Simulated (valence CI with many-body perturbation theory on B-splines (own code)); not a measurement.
## Which ion has this spectrum?

A relativistic CI+MBPT calculation for an atom or ion with 23 electrons gives these levels (eV):

```json
{"J": "5/2", "Parity": "even", "E": "0.00", "g": "1.20"}
{"J": "5/2", "Parity": "even", "E": "275.89", "g": "1.29"}
{"J": "11/2", "Parity": "even", "E": "290.15", "g": "1.07"}
{"J": "7/2", "Parity": "even", "E": "290.64", "g": "1.15"}
{"J": "3/2", "Parity": "even", "E": "295.26", "g": "1.09"}
{"J": "9/2", "Parity": "even", "E": "300.66", "g": "1.11"}
{"J": "5/2", "Parity": "even", "E": "307.94", "g": "1.11"}
{"J": "7/2", "Parity": "even", "E": "313.60", "g": "1.04"}
{"J": "1/2", "Parity": "even", "E": "317.56", "g": "1.67"}
{"J": "3/2", "Parity": "even", "E": "344.59", "g": "0.80"}
```

The energies are calculated, and their last digits are not significant.

Q: Which is it?
A. Fm77+
B. Lr80+
C. No79+
D. Md78+

A: A. Fm77+, ground level (3d3/2^4 3d5/2) J=5/2.

Timing: the calculation behind this took 75 s (wall time) on one thread of Arm Neoverse V1. The host was shared with other jobs.
